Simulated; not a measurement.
Cost and result for the atomization energy of C3H7NSe (`C=CC(N)[SeH]`) (12 atoms, 11 bonds).

Cartesian coordinates in Å:
```
C -0.557 -0.281 1.892
C -0.536 -0.418 0.574
C 0.290 0.418 -0.336
N 1.095 -0.419 -1.194
Se -0.853 1.570 -1.464
H 0.035 0.479 2.391
H -1.175 -0.914 2.518
H -1.127 -1.188 0.084
H 0.848 1.159 0.254
H 1.727 -0.985 -0.639
H 1.636 0.139 -1.842
H -1.383 0.440 -2.238
```

Total charge 0; spin multiplicity 1. Correlated methods include outer-core shells of Se, which these sets cover unevenly. Scalar relativity is left out up to krypton. The structure was optimised at the PBE0-D4/def2-TZVP level. It is one conformer, not always the lowest. Program: an electronic-structure code. All runs use 4 threads of an AMD EPYC 9B45 on a shared host. Times are those of one run each, without the atoms' runs, and a repeat can differ threefold. Electronic energies, without spin–orbit coupling; frozen cores. CCSD(T)/CBS adds CCSD(T) − MP2 in def2-TZVPP to the MP2 limit, and its time is that of the two runs behind it. T1 = 0.010. With those shells the extrapolation isn't a true limit. B3LYP takes the VWN-RPA correlation (the form of Gaussian; ORCA's B3LYP/G).

CCSD(T)/CBS is a level of theory with its own doubt, some kJ/mol a heavy atom from the limit and from the frozen cores, so smaller differences don't rank the functionals.

```
                             level  functions  wall time  atomization (kcal/mol)  difference from CCSD(T)/CBS  per bond
   PBE-D4/def2-TZVPP (with forces)        270      1.2 s                  1098.1                         29.2       2.7
                PBE0-D4/def2-TZVPP        270      1.4 s                  1075.5                          6.6       0.6
r2SCAN-D4/def2-TZVPP (with forces)        270        2 s                  1068.5                         -0.4       0.0
 B3LYP-D4/def2-TZVPP (with forces)        270      2.4 s                  1070.9                          2.0       0.2
                 B2PLYP/def2-TZVPP        270      2.9 s                  1056.9                        -12.0      -1.1
                ωB97X-V/def2-TZVPP        270      3.4 s                  1069.5                          0.6       0.1
  ωB97M-V/def2-TZVPP (with forces)        270        5 s                  1069.6                          0.7       0.1
                    MP2/def2-QZVPP        527       18 s                  1071.2                          2.3       0.2
                CCSD(T)/def2-TZVPP        270      110 s                  1039.7                        -29.2      -2.7
                 CCSD(T)/CBS(def2)          –    2.1 min                  1068.9                          0.0       0.0
```

From PBE to PBE0 (25 % exact exchange), in def2-TZVPP and without D4, the atomization energy moves by −21.6 kcal/mol: exact exchange takes away binding that semilocal exchange gives to molecules. The D4 term adds +10.2 kcal/mol with B3LYP and +5.3 kcal/mol with PBE0; it sums over pairs of atoms, weighted by their polarisabilities, and B3LYP, whose exchange is more repulsive, gets the larger term. In def2-TZVPP, CCSD(T) changes the Hartree–Fock value by +288.1 kcal/mol (the triples alone add +18.2 kcal/mol) and MP2 changes it by +302.5 kcal/mol; breaking electron pairs costs correlation energy, which Hartree–Fock lacks.

For some Ge, Se and Sn compounds the MP2-based and the directly extrapolated limit differ by 10 to 25 kJ/mol.
